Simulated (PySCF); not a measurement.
CH8OSi2, SMILES [SiH3]OC[SiH3].

Coordinates come from a B3LYP-D3(BJ)/def2-SVP optimisation. Other conformers were not sampled.

Two levels are set side by side: TDA-PBE/def2-SVPD (PySCF) and TDA-PBE0/def2-SVPD (PySCF). Vertical, same geometry. The lowest singlet is HOMO→LUMO 99 % with PBE and HOMO→LUMO 97 % with the other functional; states are paired by order. Differences are taken from unrounded values.

```tsv
quantity	TDA-PBE0
lowest singlet excitation (eV)	6.31
lowest triplet excitation (TDA) (eV)	5.98
first bright state (f over 0.05) (eV)	7.69
its oscillator strength	0.12
```

Question: What does TDA-PBE give, and how far is it from TDA-PBE0? (An estimate is asked for; the answer gives what the named calculation found.)

Answer: 
| quantity | TDA-PBE | TDA-PBE minus TDA-PBE0 |
|---|---|---|
| lowest singlet excitation (eV) | 5.55 | -0.77 |
| lowest triplet excitation (TDA) (eV) | 5.29 | -0.68 |
| first bright state (f over 0.05) (eV) | 6.72 | -0.97 |
| its oscillator strength | 0.08 | -0.04 |

A lower first singlet is the usual sign of a functional without exact exchange. Differences between two approximate levels are no errors against the true value.

Rough cost on one machine, each run with all the roots and properties that it gave: TDA-PBE0 against TDA-PBE about 2 times.
